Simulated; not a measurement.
Gd7+, 57 electrons, occupied as [Kr] 4d9 4f4 5s2 5p6 (not the ground configuration).

Method: scalar-relativistic Kohn-Sham, PBE, spin-polarised, spherical densities, finite nucleus; open shells are filled with parallel spins first (spin-orbit coupling, left out, can overturn this in heavy ions); Fermi nuclear charge, rms radius 5.1569 fm; computed with a radial shooting solver on a logarithmic mesh with Libxc functionals.

Energy parts (hartree):
part                       energy
total                 -11252.4699
kinetic                12083.3218
electron-nucleus      -27189.1712
Hartree                 4097.1224
exchange-correlation    -243.7429

Orbitals (lengths in bohr, moments of r in powers of bohr; <r^-3> diverges for s and p1/2):
orbital  occ.  eigenvalue (hartree)      <r^2>   <1/r>      <r^4>  <r^-3>
1s up       1             -1845.707  0.0006550   71.64  1.141e-06       -
1s down     1             -1845.707  0.0006550   71.64  1.141e-06       -
2s up       1             -308.8387    0.01028   16.62  0.0001816       -
2s down     1             -308.8152    0.01028   16.62  0.0001816       -
2p up       3             -275.3793   0.008284   15.52  0.0001357   11420
2p down     3             -275.3608   0.008283   15.52  0.0001357   11420
3s up       1             -72.31894    0.06826   6.098   0.007028       -
3s down     1             -72.23349    0.06815   6.103   0.007003       -
3p up       3             -61.95306    0.06844   5.733   0.007367    2395
3p down     3             -61.86673    0.06830   5.738   0.007335    2400
3d up       5             -48.26366    0.05750   5.439   0.005880   323.0
3d down     5             -48.18816    0.05735   5.444   0.005845   323.6
4s up       1             -18.31063     0.3368   2.603     0.1634       -
4s down     1             -18.09180     0.3373   2.601     0.1641       -
4p up       3             -14.84371     0.3761   2.405     0.2086   555.5
4p down     3             -14.62889     0.3770   2.402     0.2101   553.6
4d up       5             -10.04071     0.4367   2.148     0.3006   64.58
4d down     4              -9.83197     0.4397   2.142     0.3061   64.17
4f up       4              -4.73843     0.5804   1.758     0.6562   10.76
4f down     0              -4.54592     0.6001   1.742     0.7131   10.60
5s up       1              -5.45998      1.593   1.125      3.561       -
5s down     1              -5.38484      1.622   1.111      3.691       -
5p up       3              -4.43385      1.944   1.006      5.368   112.7
5p down     3              -4.37773      1.981  0.9930      5.571   108.9

The highest occupied level is 5p down at -119.12 eV. The configuration is held as typed, so some empty levels lie below it. Summed over all electrons, <r^2> = 25.38 bohr^2, which gives a Langevin (diamagnetic) susceptibility term of -20.1 x 10^-6 cm^3/mol. The spin density at the nucleus is 0.87 e/bohr^3 (1s -0.21, 2s -3.28, 3s -12.74, 4s 4.00, 5s 13.09).

Time and hardware: the run behind this took 0.19 s (wall time) on one thread (processor not recorded).
